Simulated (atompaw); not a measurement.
**Scattering properties, PAW (atompaw) potential for nitrogen**

atompaw 4.2.0.5 input, output lines left out:

```
N 7
LDA-PW loggrid 1500 logderivrange -4 5 226
2 2 0 0 0 0
2 1 2
0 0 0
c
v
v
1
1.10 0.90 1.05 0.75
y
1.8
n
y
0.7
n
custom polynom2 7 10 vanderbiltortho sinc
2 0 vpsmatchnc
0.75
0.75
1.10
1.10
```

The phase is arctan(r·u′/u) with u = r·R(r), unwrapped; energies in Ry, scanned from -4 to 5 Ry. A pole is an energy at which the radial function vanishes at the test radius. The pseudo phase is shifted by a multiple of π to meet the all-electron one at the reference energy, and phase errors are pseudo minus all-electron; the curves can meet again beyond the range given. Levels narrower than the energy grid can be missing from the lists of poles.

| channel | radius (bohr) | reference energy (Ry) | poles, all-electron | poles, pseudo | unbroken range about the reference energy with phases within 0.05 rad | phase error 1 Ry above the reference energy (rad) |
| --- | --- | --- | --- | --- | --- | --- |
| s | 1.10 | -2.37 | none | none | the whole range | -0.000 |
| p | 1.10 | -1.53 | 3.65 | 3.65 | the whole range | -0.000 |

Phases in the s channel:

| E (Ry) | all-electron | pseudo |
| --- | --- | --- |
| -4.00 | 0.510 | 0.510 |
| -3.52 | 0.324 | 0.324 |
| -3.04 | 0.094 | 0.094 |
| -2.56 | -0.167 | -0.167 |
| -2.08 | -0.429 | -0.429 |
| -1.60 | -0.660 | -0.660 |
| -1.12 | -0.848 | -0.848 |
| -0.64 | -0.994 | -0.994 |
| -0.16 | -1.107 | -1.107 |
| 0.32 | -1.194 | -1.194 |
| 0.80 | -1.264 | -1.264 |
| 1.28 | -1.321 | -1.321 |
| 1.76 | -1.367 | -1.367 |
| 2.24 | -1.407 | -1.407 |
| 2.72 | -1.440 | -1.440 |
| 3.20 | -1.469 | -1.469 |
| 3.68 | -1.495 | -1.495 |
| 4.16 | -1.518 | -1.518 |
| 4.64 | -1.538 | -1.540 |

The atompaw run behind this took 0.31 s of wall time on one thread (processor not recorded).
